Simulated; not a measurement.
A set of 12 reactions (ligand exchange), with CCSD(T)/CBS values in kJ/mol:

| reaction | ΔE |
| --- | --- |
| `CC[N](CC)[Zr]([OH])([Cl])[N](C)C` + CH₃OH → `CC[N](CC)[Zr]([OH])([Cl])[O]C` + `CNC` | -65.3 |
| `[BH2][GeH2][F]` + HBr → `[F][GeH2][Br]` + BH₃ | -87.2 |
| `Cl[SiH2][SiH2][GeH3]` + `[SiH3]N[SiH2]Cl` → `[SiH3]N([SiH2]Cl)[SiH2]Cl` + `[SiH3][GeH3]` | -57.1 |
| `NC[SiH2]O` + H₂S → `NC[SiH2]S` + H₂O | 32.8 |
| `[SiH3]C[SiH]1CO1` + `[SiH3]S[SiH2]S` → `[SiH3]S[SiH2]S[SiH3]` + `C[SiH]1CO1` | -67.0 |
| `OCO[SiH2]S` + `OCS` → `SCO[SiH2]S` + `OCO` | -10.2 |
| `[NH]=[Ta]([NH2])([OH])[F]` + NH₃ → `[NH]=[Ta]([NH2])([NH2])[OH]` + H–F | 88.2 |
| `C=C(F)[SiH2][AlH2]` + H₂Se → `C=C(F)[SiH2][SeH]` + `[AlH3]` | -58.2 |
| `BN(C)CN` + `C=C=CN` → `BNC=C=C` + `CNCN` | 2.6 |
| `[SiH3]C=C=C[SiH3]` + `O[SiH](O)S` → `O[SiH](O)S[SiH3]` + `C=C=C[SiH3]` | -49.7 |
| `CC([SiH3])[SiH2]F` + `OCF` → `FCO[SiH3]` + `CC[SiH2]F` | -80.7 |
| `O[SiH2][SiH2][SiH2]Cl` + `N[SiH3]` → `[SiH3]N[SiH2][SiH2]Cl` + `O[SiH3]` | -52.2 |

Program: an electronic-structure code. Geometries: PBE0-D4/def2-TZVP. ΔE: electronic, gas phase. CBS: MP2 limit from def2 TZ/QZ plus the TZ coupled-cluster correction, frozen cores. This one scheme is used for every species. DFT in def2-TZVPP. B3LYP here is the variant with VWN-RPA as its local correlation; programs differ in this. def2 core potentials past Kr. For Br, Ge, Se, Ta, Zr outer-core shells are correlated without core-valence functions, which leaves a few kJ/mol of doubt a bond. Scalar relativity is left out up to krypton. Each species was taken in one conformer, which may not be the lowest. Close contacts that the SMILES don't draw, and that count in the energies: H···Zr 2.60 Å in `CC[N](CC)[Zr]([OH])([Cl])[O]C`.

Q: Give the mean, mean absolute and largest difference (level minus CCSD(T)/CBS, kJ/mol) for: PBE-D4, PBE0-D4, B3LYP-D4, ωB97X-V, ωB97M-V, B3LYP, HF/def2-TZVPP, MP2/def2-TZVPP, CCSD(T)/def2-TZVPP, HF/def2-QZVPP, MP2/def2-QZVPP, HF/CBS(def2), MP2/CBS(def2), CCSD/CBS(def2). (Best estimate.)

A: Computed: 
| level | mean | mean absolute | largest |
| --- | --- | --- | --- |
| PBE-D4 | 6.0 | 8.1 | 21.5 |
| PBE0-D4 | 3.3 | 5.6 | 14.2 |
| B3LYP-D4 | 0.5 | 3.7 | 12.3 |
| ωB97X-V | 1.3 | 3.9 | 15.6 |
| ωB97M-V | -0.2 | 3.6 | 12.3 |
| B3LYP | 2.6 | 8.7 | -19.1 |
| HF/def2-TZVPP | -5.1 | 13.2 | -32.1 |
| MP2/def2-TZVPP | -2.5 | 3.9 | -9.7 |
| CCSD(T)/def2-TZVPP | 1.5 | 1.8 | 5.3 |
| HF/def2-QZVPP | -5.4 | 13.5 | -32.5 |
| MP2/def2-QZVPP | -3.5 | 4.2 | -11.1 |
| HF/CBS(def2) | -5.4 | 13.6 | -32.6 |
| MP2/CBS(def2) | -4.1 | 4.6 | -12.6 |
| CCSD/CBS(def2) | -0.5 | 1.7 | -5.2 |

The largest T1 diagnostic in the set is 0.018, for `[NH]=[Ta]([NH2])([OH])[F]` (customary mark 0.02).

CCSD(T)/CBS is a level of theory with its own doubt, and the functionals carry their triple-zeta basis error, so these figures describe this set and don't rank the functionals.

Wall times of runs on species here (2 to 28 atoms): PBE-D4/def2-TZVPP single point (48 runs), 0.2 to 15 s each on 2 to 11 threads, plus one NVIDIA H100 GPU for 4 of the runs; CCSD(T)/def2-QZVPP single point (12 runs), 0.75 to 87 s each on 2 to 4 threads, plus one NVIDIA H100 GPU for 2 of the runs; MP2/def2-QZVPP single point (36 runs), 4.3 to 62 s each on 2 to 11 threads, plus one NVIDIA H100 GPU for 4 of the runs; PBE0-D4/def2-TZVP vibrational analysis (32 runs), 0.8 s to 4.7 min each on 2 to 4 threads, plus one NVIDIA H100 GPU for one of the runs. They ran on various AMD EPYC, Arm Neoverse and Intel Xeon processors (where recorded). Some hosts and some GPUs were shared, so the times are rough. The program was a development build.
